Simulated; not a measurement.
Consider the formal exchange of groups at a B–N bond: `BN=CO` + `C#CC[SiH](F)Cl` → `BC[SiH](F)Cl` + `C#C/N=C/O`.

Isolated molecules relaxed with PBE0-D4/def2-TZVP; ΔE leaves out vibrations. CBS: MP2 limit from def2 TZ/QZ plus the TZ coupled-cluster correction, frozen cores. DFT in def2-TZVPP. B3LYP here is the variant with VWN-RPA as its local correlation; programs differ in this. Each species was taken in one conformer, which may not be the lowest.

`BN=CO`:

```xyz
8

B     1.027    1.157   -0.031
N     0.285    0.017    0.030
C    -0.356   -1.040    0.092
O    -1.688   -1.151   -0.045
H     1.459    1.518   -1.089
H     1.225    1.781    0.973
H     0.097   -2.015    0.268
H    -2.049   -0.268   -0.198
```

`C#CC[SiH](F)Cl`:

Cartesian coordinates in Å:
```
C -1.098 1.044 1.829
C -0.326 0.887 0.922
C 0.566 0.634 -0.187
Si 0.151 -1.002 -0.988
F 1.058 -1.153 -2.288
Cl 0.594 -2.536 0.274
H -1.771 1.197 2.638
H 1.611 0.613 0.140
H 0.478 1.417 -0.948
H -1.264 -1.101 -1.391
```

`BC[SiH](F)Cl`:

Cartesian coordinates in Å:
```
B 0.182 -1.550 -0.211
C 0.780 -0.129 -0.147
Si -0.517 1.114 0.318
F 0.115 2.572 0.216
Cl -2.096 1.038 -0.975
H -0.152 -2.028 -1.254
H 0.008 -2.177 0.795
H 1.200 0.228 -1.092
H 1.514 -0.012 0.661
H -1.033 0.945 1.689
```

`C#C/N=C/O`:

```xyz
8

C     2.211   -0.375   -0.611
C     1.122    0.040   -0.312
N    -0.043    0.598    0.007
C    -1.052   -0.116    0.293
O    -2.217    0.424    0.612
H     3.169   -0.752   -0.874
H    -1.077   -1.205    0.308
H    -2.112    1.387    0.576
```

```tsv
level	ΔE (kJ/mol)	difference from CCSD(T)/CBS
PBE-D4	106.1	-5.1
r2SCAN-D4	104.7	-6.5
PBE0-D4	104.9	-6.3
B3LYP-D4	111.0	-0.2
ωB97X-V	106.0	-5.2
ωB97M-V	109.7	-1.5
B2PLYP	110.9	-0.3
PBE	106.0	-5.2
r2SCAN	104.5	-6.7
PBE0	104.7	-6.5
B3LYP	110.9	-0.3
HF/def2-TZVPP	103.4	-7.8
MP2/def2-TZVPP	111.3	0.1
SCS-MP2/def2-TZVPP	111.7	0.5
CCSD/def2-TZVPP	110.4	-0.8
CCSD(T)/def2-TZVPP	109.7	-1.5
HF/def2-QZVPP	103.7	-7.5
MP2/def2-QZVPP	112.2	1.0
SCS-MP2/def2-QZVPP	112.6	1.4
HF/CBS(def2)	103.7	-7.5
MP2/CBS(def2)	112.7	1.5
CCSD/CBS(def2)	111.9	0.7
CCSD(T)/CBS	111.2	0
```

Largest T1 diagnostic among the species: 0.015.

In def2-TZVPP, CCSD(T) changes the Hartree–Fock value by +6.3 kJ/mol (the triples alone add −0.7 kJ/mol) and MP2 changes it by +7.8 kJ/mol.

CCSD(T)/CBS has its own doubt, a few kJ/mol and more with outer-core shells, so smaller differences from it don't rank the levels.

Wall-clock times of runs on species here (8 to 10 atoms): PBE-D4/def2-TZVPP single point (4 runs), 0.75 to 3.1 s each; r2SCAN-D4/def2-TZVPP single point (4 runs), 1.4 to 6.5 s each; wB97X-V/def2-TZVPP single point (4 runs), 2 to 11 s each; B97M-V/def2-TZVPP single point (3 runs), 1.8 to 11 s each; PBE0-D4/def2-TZVP relaxation (4 runs), 9.5 to 58 s each; PBE0-D4/def2-TZVP vibrational analysis (3 runs), 32 s to 2 min each. They ran on 2 to 4 threads of various AMD EPYC and Arm Neoverse processors (where recorded). Some hosts were shared, and the program was a development build.
